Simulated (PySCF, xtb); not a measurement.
In(F)3(HOMe) (CH₄F₃InO), SMILES CO.[F][In]([F])[F] (of its parts, which are bonded in the computed structure), neutral, multiplicity 1.

Harmonic wavenumbers (cm⁻¹) from GFN2-xTB (xtb) at its own minimum, in rising order: 33, 49, 77, 85, 97, 133, 154, 163, 231, 295, 355, 362, 567, 1021, 1041, 1125, 1259, 1401, 1443, 1456, 2972, 2978, 3024, 3424.

**Question.** What does B3LYP-D3(BJ)/def2-SVP run with PySCF give at its own minimum? (The exact figures need the calculation; the answer reports its results.)

**Answer.** 55, 70, 82, 118, 122, 142, 169, 202, 331, 573, 604, 629, 675, 1031, 1104, 1177, 1349, 1465, 1471, 1479, 3050, 3150, 3173, 3698. Paired by order, the mean absolute difference is 90 cm⁻¹ and the zero-point energies are 33.9 and 37.1 kcal/mol.
